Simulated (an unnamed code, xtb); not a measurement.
**C3H8GeO2Si: 6 structures ranked**

6 gas-phase structures of C3H8GeO2Si, from a drawn sample of its isomers (lower ones may exist). Each was relaxed with GFN2-xTB; where two conformers were screened, the lower at r2SCAN-D4/def2-SVP is listed:

A. `C=C[Si@H]([GeH3])OC=O`, a singlet
B. `O=C1[CH2][GeH]([O][SiH3])[CH2]1`, a singlet
C. `C#C[Si@H](OC)[O][GeH3]`, a singlet
D. `C#[C][Ge@H]([O]C)[O][SiH3]`, a singlet
E. `CO[Si@H](O)C#[C][GeH3]`, a singlet
F. `C=C[C@H]1[O][GeH2][O][SiH2]1`, a singlet

Estimate their order in r2SCAN-D4/def2-SVP energy at these geometries, lowest first.

Calculated order at r2SCAN-D4/def2-SVP: F (0.0), B (5.3), C (10.5), A (11.0), E (14.5), D (31.8) kcal/mol. Less than 1 kcal/mol parts C and A, so the order within that pair means little.

Energies above the lowest of each column, in kcal/mol; the last columns are at PBE0-D3(BJ)/def2-SVP geometries and were run for some of them only (a dash: not run or not comparable):

```
structure  GFN2-xTB  HF/STO-3G  r2SCAN-D4/def2-SVP  PBE0-D3(BJ)/def2-SVP  CCSD(T)/def2-SVP + ΔMP2/def2-TZVPP
        F       0.0        0.0                 0.0                   0.0                                 0.0
        B      12.5        6.1                 5.3                   5.1                                 8.4
        C      11.4       17.8                10.5                  13.8                                   –
        A      26.3       19.9                11.0                   8.5                                16.3
        E      28.8       20.4                14.5                  17.8                                   –
        D      25.1       30.0                31.8                     –                                   –
```

Every level run on F puts it lowest or level with the lowest. Flexible structures stand in one conformer each, not always the lowest. Frequencies (GFN2-xTB) were run for A, B, F alone. The ΔMP2 step shifts differences by up to 7.0 kcal/mol, which makes them less sure. ΔMP2 is the change of the MP2 energy from the smaller to the larger basis.

Over these structures GFN2-xTB departs from r2SCAN-D4/def2-SVP by 7.1 kcal/mol on average once a common shift is removed. The r2SCAN-D4/def2-SVP energy: about 2.5 s on a shared host (unnamed code).

Hardware for the timed run behind this: 4 threads of Arm Neoverse V1. The machine was shared, and the unnamed code was a development build.
